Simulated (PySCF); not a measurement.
**$^{15}$N chemical shifts**

Theory: shielding tensors at PBE0/pcSseg-1 (GIAO), coordinates at the GFN2-xTB level, in PySCF 2.14 (one averaged value for each set of equivalent atoms, single conformer, gas phase, relativity neglected).

Shieldings were converted by a linear fit to measured shifts: $^{15}$N: δ = -148.07 − 0.921σ (rms 6.3 ppm, 71 shifts vs CH3NO2, solution or neat liquid). Occasional misses reach two or three times the rms, and more in compound classes unlike the fitted ones.

Give the $^{15}$N shifts of `CCCN1CCN[SiH2]1`, `[H]/N=C\[C@H]1COCCC1=O`, `C=CNC(=O)/C=C/OC`, `CCC(C)(C)n1ncc(F)n1`, `c1cnn(C2CCCC2)c1`.

## Answers


| compound | environment | δ (ppm) |
| --- | --- | --- |
| [CH3:1][CH2:2][CH2:3][N:4]1[CH2:5][CH2:6][NH:7][SiH2:8]1 | N4: nitrogen bonded to 2 C, Si, in a 5-membered ring | -357.6 |
| [CH3:1][CH2:2][CH2:3][N:4]1[CH2:5][CH2:6][NH:7][SiH2:8]1 | N7: nitrogen bonded to C, Si, H, in a 5-membered ring | -374.7 |
| [H]/N=C\[C@H]1COCCC1=O | imine nitrogen | -49.3 |
| C=CNC(=O)/C=C/OC | amide-type nitrogen | -242.6 |
| [CH3:1][CH2:2][C:3]([CH3:4])([CH3:5])[n:6]1[n:7][cH:8][c:9]([F:10])[n:11]1 | N7: pyridine-type nitrogen of an azole | -56.7 |
| [CH3:1][CH2:2][C:3]([CH3:4])([CH3:5])[n:6]1[n:7][cH:8][c:9]([F:10])[n:11]1 | N11: pyridine-type nitrogen of an azole | -94.1 |
| [CH3:1][CH2:2][C:3]([CH3:4])([CH3:5])[n:6]1[n:7][cH:8][c:9]([F:10])[n:11]1 | N6: pyrrole-type ring nitrogen | -142.3 |
| [cH:1]1[cH:2][n:3][n:4]([CH:5]2[CH2:6][CH2:7][CH2:8][CH2:9]2)[cH:10]1 | N3: pyridine-type nitrogen of an azole | -87.0 |
| [cH:1]1[cH:2][n:3][n:4]([CH:5]2[CH2:6][CH2:7][CH2:8][CH2:9]2)[cH:10]1 | N4: pyrrole-type ring nitrogen | -160.2 |

Cost: 5 timed runs behind this (PBE0/pcSseg-1 NMR shielding; inputs of 18 to 23 atoms) took 33 s to 3 min of wall time each (median 55 s), on one thread of Arm Neoverse N1 or Arm Neoverse V1 (where recorded). Some hosts were shared with other jobs.
